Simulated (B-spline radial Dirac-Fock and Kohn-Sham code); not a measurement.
# Subshell photoionisation cross sections of Md⁶⁺ against photon energy

System: Md⁶⁺, [Rn] 5f9.

Input file task.json (cfg lists n, l and occupation; rrms is the nuclear radius in fm):

```json
{"items": [{
  "Z": 101,
  "q": 6,
  "cfg": [[1, 0, 2], [2, 0, 2], [2, 1, 6], [3, 0, 2], [3, 1, 6], [3, 2, 10], [4, 0, 2], [4, 1, 6], [4, 2, 10], [4, 3, 14], [5, 0, 2], [5, 1, 6], [5, 2, 10], [5, 3, 9], [6, 0, 2], [6, 1, 6]],
  "A": 258,
  "rrms": 5.8921,
  "do": ["binding", "quiet", "photo", "scan"],
  "hv": [28.3, 45.5, 79.3, 114.0, 213.0, 277.0, 755.0, 1420.0, 1560.0, 1900.0, 2140.0, 2150.0, 2630.0, 2980.0, 3520.0, 3660.0, 10000.0, 14200.0, 15800.0, 20000.0, 28100.0, 34900.0, 38800.0, 103000.0]
}]}
```

Run with: `python xray_run.py task.json out`

These are calculated numbers from a radial B-spline solver; the model is a relativistic central-field model (Hartree-Slater potential of the initial state, Latter tail, multipole expansion of the photon field, Dirac-Fock thresholds). Values are in kb; a dash marks an energy below the computed threshold.

```tsv
hν (eV)	3p3/2	4s	5p1/2	5f7/2	6p1/2
114	–	–	–	8980	–
213	–	–	–	188	82.4
277	–	–	–	57.1	39.4
755	–	–	18.8	157	4.86
1420	–	–	9.23	49.9	2.29
1560	–	–	8.42	40.1	2.06
1900	–	–	6.96	24.7	1.65
2140	–	17.5	6.21	18.1	1.43
2150	–	17.4	6.18	17.9	1.42
2630	–	13.6	4.98	10.2	1.10
2980	–	11.8	4.29	7.11	0.939
3520	–	9.55	3.46	4.29	0.752
3660	–	9.05	3.28	3.80	0.713
10000	18.7	1.89	0.701	0.114	0.146
14200	8.69	1.02	0.367	0.0287	0.0763
15800	6.81	0.837	0.298	0.0186	0.0619
20000	3.89	0.535	0.185	0.00703	0.0383
28100	1.65	0.275	0.0892	0.00165	0.0185
34900	0.933	0.178	0.0548	0.000641	0.0114
38800	0.701	0.143	0.0429	0.000402	0.00889
103000	0.0427	0.0167	0.00384	5.07e-06	0.000797
```

At 103000 eV the multipoles beyond E1 give 31.6 % of 3p3/2, 7.8 % of 4s, 23.8 % of 5p1/2, 70.4 % of 5f7/2, 23.8 % of 6p1/2.

Run: 6.4 s of CPU time on 1 thread of Neoverse-V1 (shared host), peak memory 0.44 GiB.
